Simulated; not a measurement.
Cost and result up the ladder for Si₄C (the lowest singlet isomer of a short search) (5 atoms). The state is a singlet with charge 0. Geometry: B3LYP-D4/def2-SVP.

```xyz
5

Si   -1.2924    0.1685   -0.9601
Si    1.8857   -0.0510   -0.4427
Si   -1.0384    1.0339    1.2690
Si    0.0584   -1.6003   -0.2438
C     0.3867    0.4490    0.3775
```

The program on 4 threads of Arm Neoverse V1 on a shared host. Times are rough, and most runs start from the orbitals of an earlier one. PBE0-D4/def2-TZVPD serves as the yardstick here, not as an exact answer. Differences are given only for rows in sets of like size (and for xTB, whose basis is part of the method), since another set adds its own error. Binding counts from free atoms at the same level (Si triplet, C triplet; other spins of the atoms weren't run), without zero-point energy or a counterpoise term.

B3LYP takes the VWN-RPA correlation. Correlated methods freeze 21 core orbitals. The structure comes from a short search, and lower isomers may exist.

Run but left out: HF/def2-TZVP (restricted singlet, unstable towards broken spin symmetry); HF/STO-3G, HF/6-31G (restricted singlet, unstable in another Hartree–Fock run and untested here).

Correlated methods converge slowly with the basis.

```
                         level  functions  wall time  binding energy per atom (eV)  difference from PBE0-D4/def2-TZVPD (eV)                                    remarks
                B3LYP-D4/6-31G         61      0.7 s                          3.09                                        –                                          –
               PBE-D4/def2-SVP         86      0.8 s                          3.90                                        –                                          –
              PBE0-D4/def2-SVP         86     0.95 s                          3.72                                        –                                          –
PBE-D4/def2-TZVP (with forces)        179      1.9 s                          3.93                                     0.17                                          –
                 MP2/def2-TZVP        179      2.2 s                          3.74                                    -0.02                    restricted SCF unstable
             PBE-D4/def2-TZVPD        209      2.3 s                          3.93                                     0.17                                          –
             PBE0-D4/def2-TZVP        179      2.4 s                          3.76                                     0.00                                          –
            B3LYP-D4/def2-TZVP        179      2.6 s                          3.64                                    -0.12                                          –
            PBE0-D4/def2-TZVPD        209      3.1 s                          3.76                                     0.00                                          –
             RPA@PBE/def2-TZVP        179      3.4 s                          3.26                                    -0.50                                          –
           r2SCAN-D4/def2-TZVP        179        4 s                          3.75                                    -0.01                                          –
          r2SCAN-D4/def2-TZVPD        209      5.5 s                          3.75                                    -0.01                                          –
            CCSD(T)/def2-TZVPP        199       26 s                          3.52                                    -0.24  large T1 (0.027), restricted SCF unstable
```
